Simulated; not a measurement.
Program: an electronic-structure code. Geometries: PBE0-D4/def2-TZVP. ΔE: electronic, gas phase. CCSD(T)/CBS adds triple-zeta CCSD(T) − MP2 to the extrapolated MP2 energy (def2 sets, frozen cores). This one scheme is used for every species. Functionals use def2-TZVPP. B3LYP here is the variant with VWN-RPA as its local correlation; programs differ in this. For Se outer-core shells are correlated without core-valence functions, which leaves a few kJ/mol of doubt a bond. Scalar relativity is left out up to krypton. Each species was taken in one conformer, which may not be the lowest.

Consider the cleavage of the Zn–B bond: `[OH][Zn][B](F)F` + H₂Se → `[OH][Zn][SeH]` + `FBF`.

CCSD(T)/CBS gives -123.7 kJ/mol.

**Question.** Another level gave -115.4 kJ/mol. Which?
A. B97M-V/def2-TZVPP
B. B3LYP/def2-TZVPP
C. r2SCAN0/def2-TZVPP
D. B2PLYP/def2-TZVPP

**Answer.** D. B2PLYP -115.4, r2SCAN0 -120.2, B3LYP -110.6, B97M-V -106.2 kJ/mol.

Largest T1 diagnostic among the species: 0.016.

From r2SCAN to r2SCAN0 (25 % exact exchange), in def2-TZVPP and without D4, ΔE moves by −8.8 kJ/mol. At CCSD(T), def2-SVP lies +8.0 kJ/mol from the extrapolated value and def2-TZVPP +9.5 kJ/mol. Leaving LDA and LC-ωPBE aside and taking each functional with its dispersion term where it has one, the values, not all of them listed here, spread over 24.8 kJ/mol, from BHLYP-D4 to revPBE-D4. LDA lies +4.4 kJ/mol from PBE without D4.

CCSD(T)/CBS has its own doubt, a few kJ/mol and more with outer-core shells, so smaller differences from it don't rank the levels.

Wall-clock times of runs on species here (3 to 6 atoms): CCSD(T)/def2-SVP single point (2 runs), 0.4 to 0.51 s each on 2 threads; PBE-D4/def2-TZVPP single point (4 runs), 0.75 to 2.9 s each on 2 to 4 threads; CCSD(T)/def2-TZVPP single point (2 runs), 1.4 to 4.1 s each on 2 threads; PBE0-D4/def2-TZVP vibrational analysis (4 runs), 4.5 to 88 s each on 2 to 4 threads. They ran on AMD EPYC 7R13 or Arm Neoverse V1 (where recorded). Some hosts were shared, so the times are rough. The program was a development build.
